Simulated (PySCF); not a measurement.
The PySCF input:
```python
from pyscf import gto, scf, dft

mol = gto.Mole()
mol.atom = '''
    Ge   -0.00000000   -0.00000000   -0.74753997
    Cl    0.00000000    0.00000000    1.40713406
'''
mol.basis = 'def2-svp'
mol.spin = 1
mol.verbose = 4
mol.build()

mf = dft.UKS(mol)
mf.xc = 'pbe'
mf.kernel()
mf.analyze()
```

Question: Give the total energy at the level PySCF with PBE/def2-SVP.

Answer: -2536.294888 Ha

Question: Predict the <S^2> from PBE/def2-SVP.

Answer: 0.752

Question: What dipole moment does PBE/def2-SVP give?

Answer: 1.14 D

Question: Predict the HOMO energy from PBE/def2-SVP.

Answer: -3.90 eV

Question: Give the nuclear repulsion energy at the level PBE/def2-SVP.

Answer: 133.6037 Eh

Question: What number of basis functions does PBE/def2-SVP give?

Answer: 50

These values belong to the state on which the SCF converged, which isn't shown to be the lowest.
